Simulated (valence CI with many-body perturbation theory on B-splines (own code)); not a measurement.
**Missing levels of Fm⁶⁹⁺**

Computed by configuration interaction combined with many-body perturbation theory (CI+MBPT): three valence electrons over a frozen Dirac-Fock core [Ar] 3d10, a basis of 11 s, 11 p, 10 d, 8 f, 5 g, 2 h functions for each j, with the one-electron correlation potential Σ1 (screened to all orders), the two-electron term Σ2, the three-electron term Σ3, Breit, model QED; selected single and double excitations, second order for the rest, scaled by the run's own slope (own B-spline code, finite nucleus).

No measured spectrum was set against this ion. As an estimate, large intervals hold to a few tenths of a per cent, small ones and those within an open d or f shell to about a per cent.

```
                     Level  E (Ry)
        (4s^2 4p1/2) J=1/2   0.000
        (4s 4p1/2^2) J=1/2  12.721
        (4s^2 4p3/2) J=3/2       ?
(4s 4p1/2 4p3/2) J=3/2 [a]       ?
    (4s 4p1/2 4p3/2) J=5/2  48.890
(4s 4p1/2 4p3/2) J=3/2 [b]  50.175
    (4s 4p1/2 4p3/2) J=1/2  50.376
        (4s^2 4d3/2) J=3/2  55.904
     (4p1/2^2 4p3/2) J=3/2       ?
        (4s^2 4d5/2) J=5/2  62.945
(4s 4p1/2 4d3/2) J=3/2 [a]       ?
    (4s 4p1/2 4d3/2) J=5/2  66.974
    (4s 4p1/2 4d3/2) J=1/2       ?
(4s 4p1/2 4d3/2) J=3/2 [b]  68.739
(4s 4p1/2 4d5/2) J=5/2 [a]  74.156
    (4s 4p1/2 4d5/2) J=7/2  74.940
(4s 4p1/2 4d5/2) J=5/2 [b]  75.599
    (4s 4p1/2 4d5/2) J=3/2  75.773
     (4p1/2^2 4d3/2) J=3/2       ?
        (4s^2 4f5/2) J=5/2  82.253
```

Levels are named by their leading jj configuration (3d3/2^4 stands for four electrons in 3d with j = 3/2), which in mixed levels can hold well under half, so a name can repeat and another be missing. Letters in brackets count levels of one name in rising energy.

(1) The levels stand in rising order. What does the calculation give for the missing energies?

Results:

(1) (4s^2 4p3/2) J=3/2 36.807; (4s 4p1/2 4p3/2) J=3/2 [a] 47.882; (4p1/2^2 4p3/2) J=3/2 62.814; (4s 4p1/2 4d3/2) J=3/2 [a] 66.007; (4s 4p1/2 4d3/2) J=1/2 68.442; (4p1/2^2 4d3/2) J=3/2 80.571.

The calculation behind this took 2.3 min of wall time on one thread of Intel Xeon Platinum 8259CL (Skylake/Cascade Lake). The host was shared, so the time is rough.
